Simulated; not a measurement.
The manganese ion Mn17+, 8 electrons, occupied as [He] 2s2 2p4.

Calculated with a radial shooting solver on a logarithmic mesh with Libxc functionals: non-relativistic Kohn-Sham, RPBE, spin-unpolarised, spherical densities, point nucleus.

Energy parts (eV):
total: -26118.702
kinetic: 26110.686
electron-nucleus: -55655.255
Hartree: 4304.038
exchange-correlation: -878.172

Orbitals (lengths in bohr, moments of r in powers of bohr; r(max) is where P^2 peaks):
| orbital | occ. | eigenvalue (eV) | r(max) |
|---|---|---|---|
| 1s | 2 | -7113.216 | 0.04049 |
| 2s | 2 | -1363.681 | 0.2289 |
| 2p | 4 | -1277.055 | 0.1825 |

The highest occupied level is 2p at -1277.1 eV. Summed over all electrons, <r^2> = 0.4460 bohr^2, which gives a Langevin (diamagnetic) susceptibility term of -0.353 x 10^-6 cm^3/mol. For comparison, the ionisation energy in NIST's Atomic Spectra Database is 1320 eV (semi-empirical). In exact Kohn-Sham theory the highest level is minus the ionisation energy, but local and semilocal functionals leave it too shallow, through self-interaction and a potential that decays too fast; potentials with the right tail come closer. The electron density at the nucleus is 1.057e+04 e/bohr^3. The density falls to 0.001 e/bohr^3 at r = 0.87 bohr.

Beside tabulated values, note that spin-unpolarised runs miss the spin-polarisation part of the exchange energy of open shells.

Timing: the run behind this took 0.05 s on one thread (processor not recorded).
